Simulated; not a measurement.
Spin polarisation of the 6d1 shell in the thorium ion Th+. Start: [Rn] 6d(up 0.5, down 0.5) 7s2; electrons of 6d are moved from spin down to spin up, other shells keep equal spins. Method: non-relativistic Kohn-Sham, r2SCAN, spin-polarised, spherical densities, point nucleus; meta-GGA in the generalised Kohn-Sham scheme; computed with a radial shooting solver on a logarithmic mesh with Libxc functionals.

| moment (Bohr magnetons) | E - E(0) (eV) | e(6d up) (eV) | e(6d down) (eV) | 7s down minus up (eV) | 6p down minus up (eV) |
|---|---|---|---|---|---|
| 0 | 0.000 | -11.365 | -11.365 | 0.000 | 0.000 |
| 0.25 | -0.013 | -11.464 | -11.263 | 0.074 | 0.142 |
| 0.5 | -0.050 | -11.558 | -11.156 | 0.149 | 0.284 |
| 0.75 | -0.113 | -11.649 | -11.044 | 0.224 | 0.427 |
| 1 | -0.201 | -11.737 | -10.927 | 0.301 | 0.571 |

At moment 1 the spin-polarisation energy is -0.201 eV and the 6d exchange splitting 0.810 eV, that is 0.810 eV per Bohr magneton; E = -I m^2/4 would give I = 0.806 eV.

Timing: 5 timed runs behind this took 0.32 to 0.35 s of wall time each (median 0.33 s), on one thread (processor not recorded).
